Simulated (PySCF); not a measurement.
C₄H₉O₂S, charge +1, singlet, at a GFN2-xTB geometry; HF/3-21G run with PySCF.

This input is right and runs as meant.

Here is a job for PySCF.
```python
from pyscf import gto, scf

mol = gto.M(
    atom='''
O     1.51152948    0.46643886   -1.24309723
S     0.62912650    0.24409693   -0.15893908
O     1.27185554    0.70569780    1.20618995
C    -0.98062429    1.07394080   -0.20980790
C    -1.93264431   -0.10768255   -0.28481530
C    -1.34456367   -1.23699743    0.57124462
C     0.08377631   -1.46043585    0.11289643
H     2.18642629    1.01690896    1.19639492
H    -1.01882340    1.73861810   -1.06683965
H    -1.07813283    1.63362773    0.71664594
H    -2.03764828   -0.44275329   -1.31783511
H    -2.92128192    0.16891887    0.08009021
H    -1.35807917   -0.95174420    1.62418067
H    -1.93697440   -2.14443754    0.45965375
H     0.72363159   -1.93507359    0.84927960
H     0.15211376   -1.97965890   -0.84039368
''',
    basis='3-21g',
    charge=1,
    verbose=4,
)

mf = scf.RHF(mol)
mf.kernel()
mf.analyze()
```

It converges to -699.84544 Eh.

Edit:
```diff
-H    -1.01882340    1.73861810   -1.06683965
```

Problem. Predict the outcome of the edited job.

Solution. The line of atom 9 (H) was lost. The program stops before any SCF cycle: `RuntimeError: Electron number 63 and spin 0 are not consistent`.

Edit:
```diff
     basis='3-21g',
-    charge=1,
 )
```

Problem. What happens when this is run?

Solution. The charge was left out. The program stops before any SCF cycle: `RuntimeError: Electron number 65 and spin 0 are not consistent`.

Edit:
```diff
     charge=1,
+    spin=1,
 )
```

Problem. What happens when this is run?

Solution. spin was given the multiplicity 2S+1, but PySCF reads 2S. The program stops before any SCF cycle: `RuntimeError: Electron number 64 and spin 1 are not consistent`.

Edit:
```diff
     atom='''
-O     1.51152948    0.46643886   -1.24309723
-S     0.62912650    0.24409693   -0.15893908
-O     1.27185554    0.70569780    1.20618995
-C    -0.98062429    1.07394080   -0.20980790
-C    -1.93264431   -0.10768255   -0.28481530
-C    -1.34456367   -1.23699743    0.57124462
-C     0.08377631   -1.46043585    0.11289643
-H     2.18642629    1.01690896    1.19639492
-H    -1.01882340    1.73861810   -1.06683965
-H    -1.07813283    1.63362773    0.71664594
-H    -2.03764828   -0.44275329   -1.31783511
-H    -2.92128192    0.16891887    0.08009021
-H    -1.35807917   -0.95174420    1.62418067
-H    -1.93697440   -2.14443754    0.45965375
-H     0.72363159   -1.93507359    0.84927960
-H     0.15211376   -1.97965890   -0.84039368
+O     2.85637675    0.88144170   -2.34911331
+S     1.18887678    0.46127635   -0.30035133
+O     2.40345864    1.33357557    2.27936866
+C    -1.85311134    2.02945399   -0.39647947
+C    -3.65216844   -0.20349053   -0.53822291
+C    -2.54085709   -2.33758636    1.07949588
+C     0.15831428   -2.75982378    0.21334333
+H     4.13174688    1.92167943    2.26085874
+H    -1.92529720    3.28551204   -2.01603476
+H    -2.03737577    3.08710900    1.35426455
+H    -3.85059719   -0.83668246   -2.49034744
+H    -5.52042276    0.31921040    0.15134856
+H    -2.56639769   -1.79853588    3.06925664
+H    -3.66035113   -4.05239964    0.86861970
+H     1.36746552   -3.65675912    1.60490585
+H     0.28745335   -3.74101314   -1.58811389
 ''',
```

Problem. What happens when this is run?

Solution. Coordinates in bohr were typed where the program reads ångström. The run doesn't converge: `SCF not converged.`.
